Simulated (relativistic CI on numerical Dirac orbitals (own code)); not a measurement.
# Line list: Forbidden lines, Cn62+

Computed by Dirac-Coulomb-Breit CI, orbitals from a KLI potential per configuration, model QED (radiative potential, 1s self-energy scaled to tabulated hydrogen-like ionisation energies up to Z = 110 and extrapolated), unscaled Slater integrals (own radial code, finite nucleus).

CI space (outside the closed core [Ar] 3d10): 4s2 4p6 4d10 4f4, 4s2 4p6 4d10 4f3 5s, 4s2 4p5 4d10 4f5, 4s2 4p6 4d10 4f2 5s2, 4s 4p6 4d10 4f5, 4s2 4p6 4d10 4f2 5s 5p, 4s2 4p6 4d10 4f3 5d, 4s2 4p6 4d9 4f3 5s2, 4s2 4p6 4d10 4f2 5p2, 4s2 4p6 4d10 4f3 6s. Levels of other configurations are missing.

| λ vac (Å) | Lower | Upper | Type | A (s⁻¹) | gf | Branching (%) |
| --- | --- | --- | --- | --- | --- | --- |
| 175.09 | 4s2 4p6 4d10 4f4 3H_4 [1] | 4s2 4p6 4d10 4f4 3F_3 [20] | M1 | 4.45e+03 | 1.43e-07 | 20.3 |
| 175.24 | 4s2 4p6 4d10 4f4 3H_4 [1] | 4s2 4p6 4d10 4f4 3H_5 [19] | M1 | 3.49e+04 | 1.77e-06 | 69.4 |
| 187.25 | 4s2 4p6 4d10 4f4 3H_4 [1] | 4s2 4p6 4d10 4f4 3G_4 [18] | M1 | 1.97e+04 | 9.34e-07 | 36.6 |
| 195.72 | 4s2 4p6 4d10 4f4 3F_2 [2] | 4s2 4p6 4d10 4f4 5D_2 [21] | M1 | 5.97e+04 | 1.72e-06 | 80.5 |
| 212.51 | 4s2 4p6 4d10 4f4 3H_4 [1] | 4s2 4p6 4d10 4f4 3F_4 [15] | M1 | 3.99e+04 | 2.43e-06 | 89.7 |
| 227.28 | 4s2 4p6 4d10 4f4 3F_2 [2] | 4s2 4p6 4d10 4f4 5D_1 [16] | M1 | 4.43e+04 | 1.03e-06 | 6.4 |
| 231.52 | 4s2 4p6 4d10 4f4 3H_4 [1] | 4s2 4p6 4d10 4f4 3I_5 [14] | M1 | 6.04e+04 | 5.33e-06 | 90.8 |
| 250.50 | 4s2 4p6 4d10 4f4 5I_5 [4] | 4s2 4p6 4d10 4f4 3H_4 [25] | M1 | 2.94e+05 | 2.49e-05 | 16.8 |
| 253.88 | 4s2 4p6 4d10 4f4 3H_4 [1] | 4s2 4p6 4d10 4f4 5G_3 [12] | M1 | 4.22e+04 | 2.85e-06 | 4.2 |
| 263.45 | 4s2 4p6 4d10 4f4 3H_4 [1] | 4s2 4p6 4d10 4f4 3G_3 [10] | M1 | 2.91e+05 | 2.12e-05 | 92.9 |
| 273.97 | 4s2 4p6 4d10 4f4 5I_4 [5] | 4s2 4p6 4d10 4f4 3H_4 [25] | M1 | 1.04e+06 | 1.05e-04 | 59.1 |
| 288.31 | 4s2 4p6 4d10 4f4 3F_2 [2] | 4s2 4p6 4d10 4f4 3P_2 [13] | M1 | 1.56e+05 | 9.69e-06 | 99.7 |
| 289.13 | 4s2 4p6 4d10 4f4 3H_4 [1] | 4s2 4p6 4d10 4f4 5I_4 [5] | M1 | 7.65e+05 | 8.63e-05 | 99.9 |
| 290.76 | 4s2 4p6 4d10 4f4 5I_5 [4] | 4s2 4p6 4d10 4f4 5I_6 [22] | M1 | 1.63e+06 | 2.69e-04 | 91.2 |
| 301.84 | 4s2 4p6 4d10 4f4 3F_2 [2] | 4s2 4p6 4d10 4f4 5G_3 [12] | M1 | 9.65e+05 | 9.22e-05 | 95.8 |
| 301.84 | 4s2 4p6 4d10 4f4 3G_3 [10] | 4s2 4p6 4d10 4f4 3H_4 [25] | M1 | 3.98e+05 | 4.89e-05 | 22.7 |
| 306.43 | 4s2 4p6 4d10 4f4 3L_7 [8] | 4s2 4p6 4d10 4f4 3M_8 [24] | M1 | 2.75e+05 | 6.57e-05 | 31.9 |
| 310.38 | 4s2 4p6 4d10 4f4 3M_8 [9] | 4s2 4p6 4d10 4f4 3M_8 [24] | M1 | 5.87e+05 | 1.44e-04 | 68.1 |
| 310.62 | 4s2 4p6 4d10 4f4 3F_2 [2] | 4s2 4p6 4d10 4f4 5G_2 [11] | M1 | 4.32e+05 | 3.13e-05 | 99.9 |
| 312.47 | 4s2 4p6 4d10 4f4 3K_6 [7] | 4s2 4p6 4d10 4f4 5I_7 [23] | M1 | 5.67e+05 | 1.24e-04 | 59.9 |
| 315.46 | 4s2 4p6 4d10 4f4 3F_2 [2] | 4s2 4p6 4d10 4f4 3G_3 [10] | M1 | 2.15e+04 | 2.24e-06 | 6.9 |
| 318.49 | 4s2 4p6 4d10 4f4 3L_7 [8] | 4s2 4p6 4d10 4f4 5I_7 [23] | M1 | 3.72e+05 | 8.49e-05 | 39.4 |
| 320.85 | 4s2 4p6 4d10 4f4 3H_4 [1] | 4s2 4p6 4d10 4f4 5I_5 [4] | M1 | 9.99e+05 | 1.70e-04 | 100.0 |
| 332.66 | 4s2 4p6 4d10 4f4 3F_2 [2] | 4s2 4p6 4d10 4f4 5F_1 [6] | M1 | 4.91e+05 | 2.44e-05 | 100.0 |
| 333.79 | 4s2 4p6 4d10 4f4 3P_0 [3] | 4s2 4p6 4d10 4f4 5D_1 [16] | M1 | 6.44e+05 | 3.23e-05 | 93.3 |
| 347.98 | 4s2 4p6 4d10 4f4 3K_6 [7] | 4s2 4p6 4d10 4f4 5I_6 [22] | M1 | 1.53e+05 | 3.61e-05 | 8.6 |
| 386.15 | 4s2 4p6 4d10 4f4 5I_5 [4] | 4s2 4p6 4d10 4f4 3H_5 [19] | M1 | 3.70e+03 | 9.09e-07 | 7.4 |
| 444.91 | 4s2 4p6 4d10 4f4 5I_4 [5] | 4s2 4p6 4d10 4f4 3H_5 [19] | M1 | 3.68e+03 | 1.20e-06 | 7.3 |
| 494.05 | 4s2 4p6 4d10 4f4 3K_6 [7] | 4s2 4p6 4d10 4f4 3H_5 [19] | M1 | 1.69e+03 | 6.82e-07 | 3.4 |
| 531.39 | 4s2 4p6 4d10 4f4 5I_4 [5] | 4s2 4p6 4d10 4f4 3G_4 [18] | M1 | 7.82e+03 | 2.98e-06 | 14.5 |
| 535.83 | 4s2 4p6 4d10 4f4 5G_2 [11] | 4s2 4p6 4d10 4f4 3F_3 [20] | M1 | 5.69e+03 | 1.71e-06 | 26.0 |
| 564.14 | 4s2 4p6 4d10 4f4 5G_3 [12] | 4s2 4p6 4d10 4f4 3F_3 [20] | M1 | 5.24e+03 | 1.75e-06 | 23.9 |
| 609.30 | 4s2 4p6 4d10 4f4 3K_6 [7] | 4s2 4p6 4d10 4f4 3H_6 [17] | M1 | 1.01e+03 | 7.29e-07 | 18.7 |
| 609.47 | 4s2 4p6 4d10 4f4 3P_2 [13] | 4s2 4p6 4d10 4f4 5D_2 [21] | M1 | 4.36e+03 | 1.21e-06 | 5.9 |
| 629.31 | 4s2 4p6 4d10 4f4 5I_5 [4] | 4s2 4p6 4d10 4f4 3F_4 [15] | M1 | 1.21e+03 | 6.45e-07 | 2.7 |
| 632.62 | 4s2 4p6 4d10 4f4 3L_7 [8] | 4s2 4p6 4d10 4f4 3H_6 [17] | M1 | 2.63e+03 | 2.05e-06 | 48.9 |
| 713.40 | 4s2 4p6 4d10 4f4 5G_3 [12] | 4s2 4p6 4d10 4f4 3G_4 [18] | M1 | 2.24e+04 | 1.54e-05 | 41.6 |
| 720.97 | 4s2 4p6 4d10 4f4 3I_5 [14] | 4s2 4p6 4d10 4f4 3H_5 [19] | M1 | 1.95e+03 | 1.68e-06 | 3.9 |
| 831.52 | 4s2 4p6 4d10 4f4 5I_5 [4] | 4s2 4p6 4d10 4f4 3I_5 [14] | M1 | 2.53e+03 | 2.89e-06 | 3.8 |
| 979.19 | 4s2 4p6 4d10 4f4 3I_5 [14] | 4s2 4p6 4d10 4f4 3G_4 [18] | M1 | 2.98e+03 | 3.86e-06 | 5.5 |
| 999.40 | 4s2 4p6 4d10 4f4 3F_4 [15] | 4s2 4p6 4d10 4f4 3H_5 [19] | M1 | 3.57e+03 | 5.88e-06 | 7.1 |
| 1162.0 | 4s2 4p6 4d10 4f4 5I_4 [5] | 4s2 4p6 4d10 4f4 3I_5 [14] | M1 | 2.86e+03 | 6.36e-06 | 4.3 |
| 1303.9 | 4s2 4p6 4d10 4f4 5G_3 [12] | 4s2 4p6 4d10 4f4 3F_4 [15] | M1 | 2.58e+03 | 5.91e-06 | 5.8 |
| 1409.6 | 4s2 4p6 4d10 4f4 5D_1 [16] | 4s2 4p6 4d10 4f4 5D_2 [21] | M1 | 4.35e+03 | 6.48e-06 | 5.9 |
| 1768.1 | 4s2 4p6 4d10 4f4 5I_5 [4] | 4s2 4p6 4d10 4f4 3K_6 [7] | M1 | 2.84e+03 | 1.73e-05 | 97.9 |

Terms are leading LS components. Brackets give the number of a level in order of energy, since labels repeat. The list gives strong lines, with weight on those to low levels, among the lowest 200 of 2929 levels, so that lines to higher ones, which can be the strongest, are missing. Levels whose partners in the same complex of configurations lie outside the list can be far off, and so can their lines. Rates are taken at the computed energies, electric ones in the length gauge.

At this charge energies of transitions that change n are usually good to better than 1 %, and those within a shell (Δn = 0) to a few per cent.

LS names give the leading component of a level, which can be under half, so a name can repeat, a term be missing and a line seem to break the LS rules.

The calculation behind this took 2.5 s of wall time on one thread (processor not recorded).
